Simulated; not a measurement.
Task: These are the eigenvalues of the occupied orbitals of an atom or ion with whole-number occupations (hartree). Method: scalar-relativistic Kohn-Sham, PBEsol, spin-unpolarised, spherical densities, point nucleus; computed with a radial shooting solver on a logarithmic mesh with Libxc functionals.

| orbital | eigenvalue |
|---|---|
| 1s | -6274.976 |
| 2s | -1249.646 |
| 2p | -963.2779 |
| 3s | -330.4731 |
| 3p | -253.6553 |
| 3d | -203.4602 |
| 4s | -91.94648 |
| 4p | -67.09580 |
| 4d | -47.97554 |
| 4f | -29.53804 |
| 5s | -22.82946 |
| 5p | -14.69187 |
| 5d | -7.90046 |
| 6s | -3.96891 |
| 6p | -1.95534 |
| 5f | -1.68038 |
| 7s | -0.55486 |
| 6d | -0.47856 |

Which element is it, and in what charge state? The configuration may be excited.

Result: Z = 107, bohrium, charge +1: Bh+ in [Rn] 5f14 6d4 7s2. The list shows which subshells hold electrons but not how many an open one holds; the 1s level, -6275 hartree, gives Z - s = 112.0 by -(Z - s)^2/2, which with screening and relativity narrows Z to a few neighbours, and the depths of the outer levels then fix element, charge and occupations together.

Timing: the run behind this took 0.21 s of wall time on one thread (processor not recorded).
